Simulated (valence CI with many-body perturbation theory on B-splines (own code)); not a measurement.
# Hs²⁶⁺: electric-dipole lines

Method: valence CI with perturbative core correlation (CI+MBPT): four valence electrons over a frozen Dirac-Fock core [Xe] 4f14 5d10, a basis of 7 s, 7 p, 7 d, 7 f, 4 g, 2 h functions for each j, with the one-electron correlation potential Σ1, the two-electron term Σ2, the three-electron term Σ3, Breit, model QED; selected CI, second order for the rest, scaled by the run's own slope (own B-spline code, finite nucleus).

No measured spectrum was set against this ion. As an estimate, large intervals hold to a few tenths of a per cent, small ones and those within an open d or f shell to about a per cent. The start configuration was taken from a lighter ion of the sequence.

Lines 101 to 150 of 553 in falling wavelength, among levels below 277980 cm⁻¹, chosen from the strongest by gf and those to the six lowest levels. Wavelengths and rates use the calculated energies. Electric multipoles are in the length gauge, E1 and E2 with the static RPA response of the core. Weak lines are less certain than strong ones. Lines between different terms over intervals too small for the method are left out, as are lines whose strength nearly cancels. Where a level lies close to another of its J and parity, the split of strength between their lines is uncertain. The highest levels of a list are the least certain.

Levels are named by their leading jj configuration (3d3/2^4 stands for four electrons in 3d with j = 3/2), which in mixed levels can hold well under half, so a name can repeat and another be missing. Letters in brackets count levels of one name in rising energy.

```tsv
λ vac (Å)	Upper	Lower	A (s⁻¹)	S (a.u.)
2051	(5f5/2 5f7/2^2 6s) J=2 [b]	(5f5/2^3 5f7/2) J=3 [a]	1.65e+04	3.51e-04
2045	(5f5/2^2 5f7/2^2) J=5 [d]	(5f5/2 5f7/2^2 6s) J=6 [b]	7.10e+03	3.30e-04
2043	(5f5/2^2 5f7/2^2) J=6 [e]	(5f5/2 5f7/2^2 6s) J=7 [c]	7.08e+03	3.87e-04
2037	(5f5/2^2 5f7/2^2) J=8 [c]	(5f5/2 5f7/2^2 6s) J=7 [b]	1.28e+04	9.10e-04
2017	(5f5/2^2 5f7/2^2) J=4 [e]	(5f5/2 5f7/2^2 6s) J=3 [a]	1.28e+04	4.68e-04
2011	(5f5/2 5f7/2^3) J=5 [a]	(5f5/2 5f7/2^2 6s) J=5 [d]	7.70e+03	3.40e-04
2011	(5f5/2 5f7/2^2 6s) J=4 [a]	(5f5/2 5f7/2 6s^2) J=3	9.06e+03	3.27e-04
2000	(5f5/2 5f7/2 6s^2) J=5	(5f5/2^3 6s) J=5	4.92e+03	2.14e-04
1997	(5f5/2^2 5f7/2^2) J=4 [d]	(5f5/2 5f7/2^2 6s) J=5 [a]	9.08e+03	3.21e-04
1983	(5f5/2^2 5f7/2^2) J=4 [f]	(5f5/2 5f7/2^2 6s) J=4 [d]	9.12e+03	3.16e-04
1978	(5f5/2 5f7/2^3) J=4 [c]	(5f5/2 5f7/2^2 6s) J=5 [e]	1.08e+04	3.70e-04
1977	(5f7/2^3 6s) J=3 [a]	(5f7/2^2 6s^2) J=2	2.43e+04	6.48e-04
1977	(5f5/2 5f7/2^2 6s) J=7 [c]	(5f5/2^3 5f7/2) J=7	5.12e+03	2.93e-04
1958	(5f5/2 5f7/2^3) J=8 [b]	(5f7/2^3 6s) J=7	4.69e+04	2.95e-03
1955	(5f5/2 5f7/2^3) J=4 [a]	(5f5/2^2 5f7/2 6s) J=3 [e]	9.40e+03	3.12e-04
1946	(5f5/2^2 5f7/2 6s) J=1 [a]	(5f5/2^2 6s^2) J=2	1.52e+04	1.66e-04
1939	(5f5/2 5f7/2^3) J=2 [d]	(5f7/2^3 6s) J=3 [a]	2.48e+04	4.47e-04
1934	(5f5/2^2 5f7/2 6s) J=4 [a]	(5f5/2^2 6s^2) J=4	3.57e+03	1.15e-04
1930	(5f5/2 5f7/2^3) J=9	(5f5/2 5f7/2^2 6s) J=9	4.16e+03	2.80e-04
1927	(5f5/2^2 5f7/2^2) J=4 [g]	(5f5/2 5f7/2^2 6s) J=3 [e]	1.63e+04	5.18e-04
1916	(5f5/2 5f7/2^3) J=8 [a]	(5f5/2 5f7/2^2 6s) J=7 [b]	3.03e+04	1.79e-03
1906	(5f5/2 5f7/2^3) J=2 [d]	(5f7/2^3 6s) J=1	3.77e+04	6.45e-04
1880	(5f5/2^2 5f7/2 6s) J=2 [b]	(5f5/2^2 6s^2) J=2	2.10e+04	3.45e-04
1880	(5f5/2 5f7/2^3) J=3 [d]	(5f7/2^3 6s) J=3 [a]	1.01e+04	2.32e-04
1874	(5f5/2 5f7/2^3) J=2 [a]	(5f5/2 5f7/2^2 6s) J=2 [b]	1.57e+04	2.55e-04
1870	(5f5/2 5f7/2^2 6s) J=2 [b]	(5f5/2 5f7/2 6s^2) J=2	3.52e+04	5.68e-04
1867	(5f5/2^2 5f7/2^2) J=7 [c]	(5f5/2 5f7/2^2 6s) J=7 [b]	5.74e+03	2.76e-04
1855	(5f7/2^3 6s) J=7	(5f7/2^2 6s^2) J=6	5.21e+03	2.46e-04
1843	(5f5/2 5f7/2^2 6s) J=7 [c]	(5f5/2^3 5f7/2) J=6 [a]	1.40e+04	6.49e-04
1841	(5f5/2^2 5f7/2^2) J=3 [f]	(5f5/2 5f7/2^2 6s) J=3 [b]	1.20e+04	2.58e-04
1841	(5f5/2^2 5f7/2^2) J=5 [e]	(5f5/2 5f7/2^2 6s) J=6 [c]	2.42e+04	8.18e-04
1838	(5f5/2 5f7/2^2 6s) J=4 [g]	(5f7/2^2 6s^2) J=4	1.25e+04	3.44e-04
1837	(5f5/2 5f7/2^2 6s) J=3 [f]	(5f5/2^2 5f7/2^2) J=2 [e]	1.70e+04	3.64e-04
1831	(5f7/2^3 6s) J=2 [b]	(5f5/2^2 5f7/2^2) J=3 [d]	2.50e+04	3.79e-04
1828	(5f5/2 5f7/2^3) J=3 [a]	(5f5/2^2 5f7/2 6s) J=3 [e]	1.94e+04	4.10e-04
1821	(5f7/2^2 6s^2) J=4	(5f5/2^2 5f7/2 6s) J=5 [b]	9.38e+03	2.52e-04
1805	(5f5/2 5f7/2^3) J=5 [b]	(5f5/2 5f7/2^2 6s) J=4 [e]	1.19e+04	3.80e-04
1803	(5f5/2^2 5f7/2^2) J=1 [b]	(5f5/2 5f7/2^2 6s) J=2 [c]	2.97e+04	2.58e-04
1801	(5f5/2^3 5f7/2) J=1 [a]	(5f5/2^3 6s) J=2 [a]	3.35e+03	2.89e-05
1800	(5f5/2^2 5f7/2^2) J=5 [c]	(5f5/2 5f7/2^2 6s) J=5 [a]	7.58e+03	2.40e-04
1799	(5f5/2^2 5f7/2^2) J=6 [e]	(5f5/2 5f7/2^2 6s) J=6 [c]	8.08e+03	3.02e-04
1787	(5f7/2^2 6s^2) J=6	(5f5/2^2 5f7/2 6s) J=7 [a]	1.11e+04	4.07e-04
1780	(5f5/2 5f7/2^3) J=2 [d]	(5f7/2^3 6s) J=2 [a]	2.76e+04	3.84e-04
1773	(5f5/2 5f7/2^2 6s) J=5 [a]	(5f5/2 5f7/2 6s^2) J=5	9.07e+03	2.74e-04
1761	(5f5/2 5f7/2^2 6s) J=3 [f]	(5f5/2^2 5f7/2^2) J=3 [d]	2.06e+04	3.90e-04
1761	(5f5/2 5f7/2^3) J=5 [d]	(5f7/2^3 6s) J=4 [a]	1.60e+04	4.75e-04
1759	(5f5/2 5f7/2^2 6s) J=5 [e]	(5f5/2^3 5f7/2) J=5 [b]	1.33e+04	3.94e-04
1752	(5f7/2^3 6s) J=5 [b]	(5f5/2^2 5f7/2^2) J=5 [a]	8.44e+03	2.47e-04
1744	(5f7/2^4) J=8	(5f7/2^3 6s) J=7	6.17e+03	2.74e-04
1741	(5f5/2 5f7/2 6s^2) J=2	(5f5/2^3 6s) J=2 [a]	1.21e+04	1.58e-04
```

Run time: the run behind this took 4.9 min of wall time on one thread of Intel Xeon at 2.3 GHz. The host was shared with other jobs, which can slow a run.
